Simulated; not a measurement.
A set of 12 reactions (germylene extrusion), with CCSD(T)/CBS values in kJ/mol:

| reaction | ΔE |
| --- | --- |
| `[OH][GeH2][SnH3]` → `[OH][GeH]` + `[SnH4]` | 142.4 |
| `C[CH2][GeH2][CH3]` → `CCC` + `[GeH2]` | 182.7 |
| `[NH2][GeH2][SiH](N)O` → `[GeH2]` + `N[SiH](N)O` | 99.5 |
| `[CH3][GeH2][SeH]` → `[GeH2]` + `C[SeH]` | 269.5 |
| `[CH3][GeH]([SH])[Cl]` → CH₄ + `[SH][Ge][Cl]` | 41.1 |
| `N[SiH2][S][GeH2][NH2]` → `[NH2][GeH]` + `N[SiH2]S` | 150.2 |
| `C[CH2][GeH2][CH3]` → `CC` + `[CH3][GeH]` | 146.8 |
| `[CH3][GeH]([OH])[SeH]` → `[CH3][Ge][OH]` + H₂Se | 170.0 |
| `FC#[C][GeH2][SiH3]` → `[GeH2]` + `FC#C[SiH3]` | 167.3 |
| `CC(C)[CH2][Ge]([F])([F])[CH2]C(C)C` → `[F][Ge][F]` + `CC(C)CCC(C)C` | 82.1 |
| `N#[C][GeH]([F])[F]` → `[F][Ge][F]` + `C#N` | 34.3 |
| `[CH3][GeH]([SH])[Cl]` → `[CH3][Ge][Cl]` + H₂S | 157.9 |

Program: an electronic-structure code. Geometries: PBE0-D4/def2-TZVP. ΔE: electronic, gas phase. CCSD(T)/CBS is the MP2 limit (def2-TZVPP, def2-QZVPP) plus CCSD(T) − MP2 in def2-TZVPP, frozen cores. This one scheme is used for every species. Functionals use def2-TZVPP. Elements past krypton have def2 core potentials. For Ge, Se, Sn outer-core shells are correlated without core-valence functions, which leaves a few kJ/mol of doubt a bond. Scalar relativity is left out up to krypton. Each species was taken in one conformer, which may not be the lowest.

(1) Give the mean, mean absolute and largest difference (level minus CCSD(T)/CBS, kJ/mol) for: PBE-D4, r2SCAN-D4, ωB97X-V, B2PLYP, PBE, HF/def2-TZVPP, MP2/def2-TZVPP, SCS-MP2/def2-TZVPP, CCSD/def2-TZVPP, HF/def2-QZVPP, MP2/def2-QZVPP, HF/CBS(def2), MP2/CBS(def2), CCSD/CBS(def2). (Best estimate.)

The largest T1 diagnostic in the set is 0.016, for `[OH][GeH]` (customary mark 0.02).

CCSD(T)/CBS is a level of theory with its own doubt, and the functionals carry their triple-zeta basis error, so these figures describe this set and don't rank the functionals.

## Answers

(1) The calculation gave: 
| level | mean | mean absolute | largest |
| --- | --- | --- | --- |
| PBE-D4 | -7.8 | 9.8 | -19.6 |
| r2SCAN-D4 | 8.2 | 8.2 | 12.8 |
| ωB97X-V | 4.7 | 5.1 | 11.6 |
| B2PLYP | -12.9 | 12.9 | -20.1 |
| PBE | -16.9 | 17.2 | -32.6 |
| HF/def2-TZVPP | -20.4 | 22.3 | -41.9 |
| MP2/def2-TZVPP | 22.4 | 22.4 | 28.2 |
| SCS-MP2/def2-TZVPP | 8.1 | 8.2 | 21.3 |
| CCSD/def2-TZVPP | 4.3 | 6.0 | 19.3 |
| HF/def2-QZVPP | -22.5 | 24.2 | -43.9 |
| MP2/def2-QZVPP | 17.1 | 17.1 | 21.0 |
| HF/CBS(def2) | -22.8 | 24.4 | -44.2 |
| MP2/CBS(def2) | 14.4 | 14.4 | 20.9 |
| CCSD/CBS(def2) | -3.7 | 3.7 | -6.9 |

Wall times of runs on species here (3 to 29 atoms): PBE-D4/def2-TZVPP single point (30 runs), 0.2 to 8 s each on 2 to 11 threads, plus one NVIDIA H100 GPU for 4 of the runs; wB97X-V/def2-TZVPP single point (30 runs), 0.45 to 23 s each on 2 to 11 threads, plus one NVIDIA H100 GPU for 4 of the runs; PBE0-D4/def2-TZVP relaxation (30 runs), 0.6 to 87 s each on 2 to 11 threads, plus one NVIDIA H100 GPU for 5 of the runs; PBE0-D4/def2-TZVP vibrational analysis (24 runs), 1.7 s to 9.3 min each on 2 to 4 threads, plus one NVIDIA H100 GPU for one of the runs. They ran on various AMD EPYC and Arm Neoverse processors (where recorded). Some hosts and some GPUs were shared, so the times are rough. The program was a development build.
